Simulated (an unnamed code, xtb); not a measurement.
Relative energy of two structures of CH2AlFSi

Structure X: a singlet given by its coordinates. Structure Y: `[F][AlH][CH]=[Si]`, a singlet. Both are isolated molecules in the gas phase, relaxed with B3LYP-D3(BJ)/def2-SVP; the shapes shown needn't be the lowest conformers.

X (Å):

```yaml
atoms:
  - { symbol: C, position_ang: [-1.0356, 0.2232, -1.9403] }
  - { symbol: Al, position_ang: [-1.5598, 0.4512, 0.1606] }
  - { symbol: F, position_ang: [-3.1558, 0.9118, 0.3418] }
  - { symbol: Si, position_ang: [0.4225, -0.1526, -0.9112] }
  - { symbol: H, position_ang: [-0.8582, 0.1322, -3.0246] }
  - { symbol: H, position_ang: [-2.0993, 0.5287, -1.8546] }
```

Close contacts (Å): C1–Al2 2.18, C1–Si4 1.82, Al2–F3 1.67, Al2–Si4 2.33, C1–H5 1.10, C1–H6 1.11, Al2–H6 2.09.

Y (Å):

```tsv
atom	x (Å)	y (Å)	z (Å)
C	-0.7377	0.2201	-0.5223
Al	-0.4531	-0.6161	-2.2323
F	-1.7970	-0.9619	-3.1639
Si	0.6718	0.5437	0.3738
H	0.9474	-1.0081	-2.8380
H	-1.8079	0.3892	-0.3350
```

Energies in hartree; the thermal terms are from B3LYP-D3(BJ)/def2-SVP harmonic frequencies (ideal gas, rigid rotor, one conformer each, 298.15 K, 1 atm) and include the zero-point energy:

|  | X | Y |
| --- | --- | --- |
| E, CCSD(T)/def2-TZVP | −670.020307 | −670.037716 |
| zero-point energy | 0.027503 | 0.023811 |
| H(298 K) − E | 0.034040 | 0.030589 |
| G(298 K) − E | −0.001643 | −0.006183 |

Q: Work out ΔE, ΔE₀, ΔH and ΔG for X → Y in kJ/mol (1 Eh = 2625.50 kJ/mol) and the equilibrium ratio [Y]/[X].

A: 1. ΔE = −670.037716 − (−670.020307) = −0.017409 Eh = −45.71 kJ/mol.
2. ΔE₀ = ΔE + ΔZPE = −0.017409 + (−0.003692) Eh = −55.40 kJ/mol.
3. ΔH = ΔE + (−0.003451) Eh = −54.77 kJ/mol.
4. ΔG = ΔE + (−0.004540) Eh = −57.63 kJ/mol, so ΔS = (ΔH − ΔG)/T = +9.6 J/(mol K).
5. kT = 0.9442 mEh, so K = [Y]/[X] = exp(−ΔG/kT) = exp(+23.25) ≈ 1.2 × 10^10.

Structure Y is favoured at this temperature. An error of 4 kJ/mol in ΔG would change K by a factor of 5. Mirror images and further conformers aren't counted.

Other levels gave ΔE = −45.1 (B3LYP-D3(BJ)/def2-SVP); −93.5 (HF/def2-TZVP); −46.4 (MP2/def2-TZVP) kJ/mol. The correlated steps freeze 12 core orbitals. Programs: unnamed code.

The unnamed code was a development build.
